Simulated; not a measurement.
Species: Bk V. Configuration: [Rn] 5f7.

Calculated with a radial shooting solver on a logarithmic mesh with Libxc functionals: non-relativistic Kohn-Sham, PBE, spin-polarised, spherical densities, point nucleus; open shells are filled with parallel spins first (spin-orbit coupling, left out, can overturn this in heavy ions); relativity is left out, which matters for an element this heavy.

Energy parts (eV):
| part | energy |
|---|---|
| total | -791889.55 |
| kinetic | 791741.31 |
| electron-nucleus | -1874661.26 |
| Hartree | 303918.46 |
| exchange-correlation | -12888.06 |

Orbitals (lengths in bohr, moments of r in powers of bohr; <r^-3> diverges for s and p1/2; r(90%) holds 90 % of the orbital's charge):
| orbital | occ. | eigenvalue (eV) | r(90%) | <1/r> | <r^-3> |
|---|---|---|---|---|---|
| 1s up | 1 | -112178.4 | 0.0277 | 96.44 | - |
| 1s down | 1 | -112178.4 | 0.0277 | 96.44 | - |
| 2s up | 1 | -19703.37 | 0.0996 | 22.92 | - |
| 2s down | 1 | -19703.27 | 0.0996 | 22.92 | - |
| 2p up | 3 | -19099.39 | 0.0884 | 22.97 | 33200 |
| 2p down | 3 | -19099.34 | 0.0884 | 22.97 | 33200 |
| 3s up | 1 | -5085.079 | 0.235 | 9.069 | - |
| 3s down | 1 | -5083.724 | 0.235 | 9.069 | - |
| 3p up | 3 | -4786.158 | 0.227 | 9.037 | 7602 |
| 3p down | 3 | -4784.915 | 0.227 | 9.037 | 7604 |
| 3d up | 5 | -4227.609 | 0.203 | 8.994 | 1392 |
| 3d down | 5 | -4226.696 | 0.203 | 8.995 | 1392 |
| 4s up | 1 | -1350.266 | 0.485 | 4.152 | - |
| 4s down | 1 | -1349.772 | 0.484 | 4.152 | - |
| 4p up | 3 | -1209.660 | 0.488 | 4.079 | 2015 |
| 4p down | 3 | -1209.128 | 0.487 | 4.079 | 2015 |
| 4d up | 5 | -946.8144 | 0.491 | 3.936 | 341.4 |
| 4d down | 5 | -946.1675 | 0.491 | 3.936 | 341.3 |
| 4f up | 7 | -580.6542 | 0.485 | 3.720 | 90.61 |
| 4f down | 7 | -579.6163 | 0.485 | 3.720 | 90.60 |
| 5s up | 1 | -331.1633 | 0.975 | 1.961 | - |
| 5s down | 1 | -326.7327 | 0.972 | 1.968 | - |
| 5p up | 3 | -274.7723 | 1.02 | 1.874 | 503.6 |
| 5p down | 3 | -270.1699 | 1.02 | 1.881 | 508.4 |
| 5d up | 5 | -175.0225 | 1.14 | 1.680 | 72.59 |
| 5d down | 5 | -170.1247 | 1.14 | 1.686 | 73.30 |
| 5f up | 7 | -57.9405 | 1.59 | 1.259 | 11.48 |
| 5f down | 0 | -53.1928 | 1.63 | 1.245 | 11.29 |
| 6s up | 1 | -78.9643 | 2.11 | 0.8632 | - |
| 6s down | 1 | -76.1137 | 2.15 | 0.8450 | - |
| 6p up | 3 | -62.0457 | 2.34 | 0.7804 | 90.25 |
| 6p down | 3 | -59.7738 | 2.39 | 0.7609 | 84.02 |

The highest occupied level is 5f up at -57.940 eV. The electron density at the nucleus is 6.6e+05 e/bohr^3. The density falls to 0.001 e/bohr^3 at r = 3.33 bohr.

The run behind this took 0.48 s of wall time on one thread of Arm Neoverse N1. The host was shared, so the time is rough.
